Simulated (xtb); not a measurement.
CH$_{5}$Si (SMILES [CH2][SiH3]), doublet, geometry from GFN2-xTB, atoms displaced at random by about 0.06 Å a coordinate; GFN2-xTB in xtb 6.7.1.

This input is right and runs as meant.

Here is a job for xtb.
```
$ xtb mol.xyz --gfn 2 --chrg 0 --uhf 1 --opt --json

# file mol.xyz
7

C      1.34801742    -0.09646078    -0.00005509
Si    -0.54957149     0.04187308     0.01271221
H      1.91213179     0.62471999    -0.20128528
H      1.77904542    -1.12266773     0.03408369
H     -1.18336578    -0.46760692     1.24941776
H     -0.80521255     1.53874779    -0.21911701
H     -1.20102885    -0.74669045    -1.09310598
```

It converges to -6.32310 Eh.

Edit:
```diff
-$ xtb mol.xyz --gfn 2 --chrg 0 --uhf 1 --opt --json
+$ xtb mol.xyz --gfn 2 --chrg 0 --uhf 1 --opt --solvent --json
```

Predict the outcome of the edited job.

An option is misspelt. The program ignores the option; the run is otherwise unchanged.

Edit:
```diff
-$ xtb mol.xyz --gfn 2 --chrg 0 --uhf 1 --opt --json
+$ xtb mol.xyz --gfn 3 --chrg 0 --uhf 1 --opt --json
```

Predict the outcome of the edited job.

--gfn 3 names no method. The program accepts it and gives the same energy as the correct input, -6.32310 Eh, so here the slip does no harm.

Edit:
```diff
-$ xtb mol.xyz --gfn 2 --chrg 0 --uhf 1 --opt --json
+$ xtb mol.xyz --gfn 2 --chrg 0 --uhf 1 --opt --cycles 2 --json
```

What does the program do after this edit?

--cycles 2 stops the optimiser early. The run doesn't converge: `*** FAILED TO CONVERGE GEOMETRY OPTIMIZATION IN 2 ITERATIONS ***`.
